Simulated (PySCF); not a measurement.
Level of theory: PBE-D3(BJ)/def2-TZVP // PBE-D3(BJ)/def2-SVP (PySCF). Isolated molecules, 0 K electronic values unless said otherwise. One relaxed conformer stands for a flexible species; it need not be the lowest. 

Reference species: [Zn(CH3)2] (neutral, multiplicity 1).

```
Quantity                                 Value
-------------------------------------  -------
HOMO–LUMO gap                          5.50 eV
coordination number                          2
charge on the central atom (Mulliken)   0.31 e
```

Changed species: [Zn(CH3)(OCH3)] (1 of 2 CH3 replaced by OCH3; the reference has 0 of 2 CH3 replaced by OCH3).

Give the shifts of the HOMO–LUMO gap, coordination number and charge on the central atom (Mulliken).

the HOMO–LUMO gap decreases by 1.00 eV, to 4.50 eV; the coordination number hardly moves; the charge on the central atom (Mulliken) rises by 0.05 e, to 0.36 e.
